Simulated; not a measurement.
Neutral livermorium inside a hard spherical wall (all orbitals vanish at R), configuration held at [Rn] 5f14 6d10 7s2 7p4 and not refilled when levels cross. Calculated with a radial shooting solver on a logarithmic mesh with Libxc functionals: scalar-relativistic Kohn-Sham, PBE, spin-unpolarised, spherical densities, point nucleus. Eigenvalues in eV, with the zero of energy where the potential of the charges vanishes at infinity; a dash marks a level that is unbound or too diffuse for the functional's potential to be trusted. A positive occupied level is held by the wall or, in an anion where self-interaction has pushed it up, behind a barrier. The pressure on the wall is -dE/dV.

[
 {"R (bohr)": "free", "E (hartree)": "-51906.9832", "kinetic (hartree)": "73394.496", "e(6p)": "-94.202", "e(6d)": "-26.297", "e(7s)": "-22.027", "e(7p)": "-5.180", "e(7d, empty)": "-", "e(6f, empty)": "-", "pressure (GPa)": "0"},
 {"R (bohr)": "20", "E (hartree)": "-51906.9832", "kinetic (hartree)": "73394.499", "e(6p)": "-94.202", "e(6d)": "-26.297", "e(7s)": "-22.027", "e(7p)": "-5.180", "e(7d, empty)": "-", "e(6f, empty)": "-", "pressure (GPa)": "< 0.0001"},
 {"R (bohr)": "12", "E (hartree)": "-51906.9831", "kinetic (hartree)": "73394.498", "e(6p)": "-94.197", "e(6d)": "-26.292", "e(7s)": "-22.022", "e(7p)": "-5.176", "e(7d, empty)": "1.227", "e(6f, empty)": "3.282", "pressure (GPa)": "0.000884"},
 {"R (bohr)": "10", "E (hartree)": "-51906.9826", "kinetic (hartree)": "73394.502", "e(6p)": "-94.161", "e(6d)": "-26.257", "e(7s)": "-21.989", "e(7p)": "-5.148", "e(7d, empty)": "1.735", "e(6f, empty)": "4.436", "pressure (GPa)": "0.0145"},
 {"R (bohr)": "7", "E (hartree)": "-51906.9645", "kinetic (hartree)": "73394.632", "e(6p)": "-93.515", "e(6d)": "-25.625", "e(7s)": "-21.409", "e(7p)": "-4.603", "e(7d, empty)": "4.171", "e(6f, empty)": "8.050", "pressure (GPa)": "1.05"},
 {"R (bohr)": "6", "E (hartree)": "-51906.9217", "kinetic (hartree)": "73394.870", "e(6p)": "-92.602", "e(6d)": "-24.743", "e(7s)": "-20.620", "e(7p)": "-3.756", "e(7d, empty)": "6.530", "e(6f, empty)": "10.443", "pressure (GPa)": "4.79"},
 {"R (bohr)": "3.5", "E (hartree)": "-51905.3023", "kinetic (hartree)": "73402.548", "e(6p)": "-81.261", "e(6d)": "-14.284", "e(7s)": "-10.674", "e(7p)": "11.546", "e(7d, empty)": "36.503", "e(6f, empty)": "29.361", "pressure (GPa)": "507"},
 {"R (bohr)": "3", "E (hartree)": "-51903.0865", "kinetic (hartree)": "73412.605", "e(6p)": "-72.643", "e(6d)": "-6.293", "e(7s)": "-1.568", "e(7p)": "26.468", "e(7d, empty)": "60.935", "e(6f, empty)": "42.046", "pressure (GPa)": "1810"},
 {"R (bohr)": "2.5", "E (hartree)": "-51896.7990", "kinetic (hartree)": "73439.473", "e(6p)": "-56.126", "e(6d)": "10.330", "e(7s)": "20.318", "e(7p)": "61.229", "e(7d, empty)": "111.64", "e(6f, empty)": "67.276", "pressure (GPa)": "7840"},
 {"R (bohr)": "2", "E (hartree)": "-51875.9371", "kinetic (hartree)": "73520.868", "e(6p)": "-21.471", "e(6d)": "50.749", "e(7s)": "82.728", "e(7p)": "153.31", "e(7d, empty)": "230.57", "e(6f, empty)": "126.07", "pressure (GPa)": "43800"},
 {"R (bohr)": "1.5", "E (hartree)": "-51789.1055", "kinetic (hartree)": "73826.649", "e(6p)": "78.263", "e(6d)": "179.48", "e(7s)": "302.42", "e(7p)": "440.72", "e(7d, empty)": "565.86", "e(6f, empty)": "297.87", "pressure (GPa)": "364000"}
]

Timing: 11 timed runs behind this took 0.13 to 0.16 s of wall time each (median 0.15 s), on one thread (processor not recorded).
